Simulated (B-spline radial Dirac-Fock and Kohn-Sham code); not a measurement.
# L-shell conversion coefficients of Rn against transition energy

These are calculated numbers from a radial B-spline solver; the model is a Dirac-Hartree-Slater potential of the neutral atom with a Latter tail (no hole, which puts coefficients of high multipoles low close above an edge), finite nucleus with surface currents. Subshells within 1 keV of threshold and pair formation are left out.

```csv
energy (keV),E2,E3,E5,M1,M3,M4
20,15400,1.67e+06,3.70e+08,226,1.09e+07,8.32e+08
20.9,12400,1.29e+06,3.41e+08,198,8.19e+06,5.98e+08
27.5,3170,264000,1.17e+08,87.5,1.37e+06,7.67e+07
28,2900,237000,1.07e+08,83.0,1.22e+06,6.71e+07
30.1,2030,156000,7.28e+07,67.0,762000,3.93e+07
31.5,1620,120000,5.66e+07,58.5,569000,2.81e+07
50,168,8280,3.22e+06,14.9,31300,973000
52.8,129,6050,2.24e+06,12.7,22400,659000
100,6.09,160,28400,1.97,529,8050
172,0.520,8.22,685,0.416,29.2,253
200,0.271,3.71,249,0.272,13.8,102
231,0.148,1.76,96.0,0.181,6.85,44.2
249,0.109,1.21,58.9,0.147,4.81,28.8
361,0.0264,0.201,5.74,0.0526,0.909,3.88
461,0.0114,0.0683,1.37,0.0271,0.329,1.15
500,0.00880,0.0487,0.870,0.0217,0.238,0.782
504,0.00859,0.0472,0.832,0.0213,0.231,0.754
560,0.00623,0.0309,0.470,0.0160,0.154,0.464
616,0.00472,0.0215,0.285,0.0124,0.107,0.303
921,0.00165,0.00544,0.0421,0.00429,0.0260,0.0577
982,0.00142,0.00448,0.0320,0.00362,0.0210,0.0451
1000,0.00136,0.00424,0.0296,0.00346,0.0198,0.0422
1130,0.00103,0.00298,0.0180,0.00251,0.0134,0.0269
2000,0.000316,0.000706,0.00250,0.000563,0.00249,0.00410
2110,0.000285,0.000625,0.00214,0.000489,0.00215,0.00349
2150,0.000274,0.000599,0.00202,0.000466,0.00204,0.00330
```

**Question.** How fast do they fall between 2000 and 2150 keV?

**Answer.** As powers of the energy: E2 E^-1.96, E3 E^-2.27, E5 E^-2.97, M1 E^-2.62, M3 E^-2.74, M4 E^-2.99. Within one type (E or M) the higher multipoles fall faster.
